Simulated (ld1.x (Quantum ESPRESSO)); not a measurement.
PBE RRKJ dataset for Ca (Z = 20), scalar-relativistic all-electron reference.

ld1.x (Quantum ESPRESSO) 7.5 input, shortened:

```
&input
   title='Ca', zed=20., rel=1, dft='PBE', iswitch=3,
   config='[Ar] 3d0 4s1.75 4p0.25'
 /
 &inputp
   pseudotype=2, tm=.false., rho0=0.02, lloc=2,
   nlcc=.false.
 /
3
4S  1  0   1.75   0.00  2.35  2.35  0.0
4P  2  1   0.25   0.00  3.40  3.40  0.0
3D  3  2   0.00   0.00  3.20  3.20  0.0
 &test
   configts(1)='3d0 4s1.75 4p0.25'
 /
```

All-electron outer shells of the reference configuration (PBE, scalar-relativistic, ld1.x):

```
shell  level (eV)  outermost node (bohr)  outermost maximum (bohr)
   3s      -47.44                   0.45                      0.99
   3p      -28.36                   0.42                      1.04
   4s       -3.94                   1.43                      3.38
   3d       -2.23                      –                      1.27
   4p       -1.55                   1.62                      4.34
```

Problem. Does this generation succeed?

Solution. No. ld1.x (Quantum ESPRESSO) 7.5 stopped with "compute_chi: n is too large": the Bessel-function wave could not be built (negative determinant in compute_phi), and the routine for χ then failed on it.

Cost: the run behind this lasted 0.1 s of wall time on one thread (processor not recorded).
